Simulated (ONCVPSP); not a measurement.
**Building the ONCV potential for Np (LDA (Perdew-Zunger), scalar-relativistic).**

* Element: neptunium
* Generator: ONCVPSP 4.0.1
* Type: optimised norm-conserving Vanderbilt (ONCV)
* Functional: LDA (Perdew-Zunger)
* Relativity: scalar-relativistic
* Frozen core: [Xe] 4f14 5d10
* Valence charge: 15
* Reference configuration: 5f4 6s2 6p6 (charge +3)
* Partial waves: 6s: rc 2.05 bohr, ncon 5, nbas 8, qcut 6.6 1/bohr, 2 projectors, debl 3.5 Ha; 6p: rc 2.30 bohr, ncon 3, nbas 6, qcut 4.8 1/bohr, 2 projectors, debl 1.4 Ha; d scattering state at 0.02 Ha: rc 2.10 bohr, ncon 4, nbas 7, qcut 5.3 1/bohr, 2 projectors, debl 2.4 Ha; 5f: rc 1.45 bohr, ncon 3, nbas 8, qcut 10.2 1/bohr, 2 projectors, debl 2.1 Ha
* Local potential: polynomial inside 0.90 bohr (lpopt 5, dvloc0 4 Ha)
* Core correction: Teter function fitted to the true core (icmod 2), fcfact 0.75

All-electron outer shells of the reference configuration (LDA (Perdew-Zunger), scalar-relativistic, ld1.x):

```csv
shell,level (eV),outermost node (bohr),outermost maximum (bohr)
6p,-46.89,0.87,1.58
5f,-27.31,0.43,1.02
```

Task: Is a potential produced?

Result: No. ONCVPSP 4.0.1 stopped with "ERROR pspot: first pseudo wave function has node, program will stop": the optimised pseudo-wave of the first projector has a node, so the radial equation cannot be inverted for a potential. It happened in the s channel.

Cost: the ONCVPSP run behind this lasted 0.39 s of wall time on one thread (processor not recorded).
